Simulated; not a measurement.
Results at the PBE0-D4/def2-TZVP geometry: HOMO–LUMO gap (PBE/def2-TZVPP) 4.69 eV; HOMO energy (ωB97M-V/def2-TZVPP) -9.73 eV; size of the dipole moment (B3LYP/def2-TZVPP) 2.01 D.

Each molecule was computed in one conformer, which needn't be the lowest.

(1) Which molecule gave them?
A. `CB[SiH]1C[SiH2]1`
B. `C[SiH]1[AlH][GeH2]1`
C. `O=[C]([AlH2])O[SiH3]`
D. `[CH3][Ga]([OH])[CH2]Cl`

Results:

(1) D. The others give `CB[SiH]1C[SiH2]1`: 3.00, -8.65, 1.49; `C[SiH]1[AlH][GeH2]1`: 2.25, -7.95, 1.26; `O=[C]([AlH2])O[SiH3]`: 2.97, -9.91, 1.40.

B3LYP here is the variant with VWN-RPA as its local correlation; programs differ in this.

Wall-clock times of runs on species here: PBE0-D4/def2-TZVP relaxation (4 runs), 24 s to 3.9 min each. They ran on 4 threads of Arm Neoverse V1 or Arm Neoverse V2. Shared hosts; development build.
